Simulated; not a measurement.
Values are calculated unless marked as measured or tabulated.
All-electron atom: Lr LXXVI in [Ar] 3d10. Code: a radial shooting solver on a logarithmic mesh with Libxc functionals. Model: scalar-relativistic Kohn-Sham, LB94 model potential, spin-polarised, spherical densities, finite nucleus; Fermi nuclear charge, rms radius 5.95 fm (estimated from 0.836 A^(1/3) + 0.57 fm).

Radial electron density D(r) = 4 pi r^2 rho(r):

```
   r/bohr * D(r) (the largest magnitude, 202, reaches the edge; | marks zero)
 0.001395 |               *
 0.001759 |                   *
 0.002218 |                        *
 0.002797 |                             *
 0.003528 |                                  *
 0.004449 |                                      *
  0.00561 |                                         *
 0.007075 |                                         *
 0.008923 |                                       *
  0.01134 |                                    *
  0.01431 |                                   *
  0.01804 |                                    *
  0.02275 |                                           *
  0.02869 |                                                  *
  0.03618 |                                                      *
  0.04563 |                                                  *
  0.05755 |                                          *
  0.07258 |                                       *
  0.09153 |                                            *
   0.1154 |                                             *
   0.1456 |                               *
   0.1851 |             *
   0.2334 |  *
   0.2943 *
   0.3712 *
   0.4681 *
```

D(r) has 3 maxima, at r = 0.00664, 0.0359, 0.104 bohr, and minima at 0.0147, 0.0681 bohr, inside which lie 1.83, 10.95 electrons.

Timing: the calculation behind this took 0.22 s (wall time) on one thread (processor not recorded).
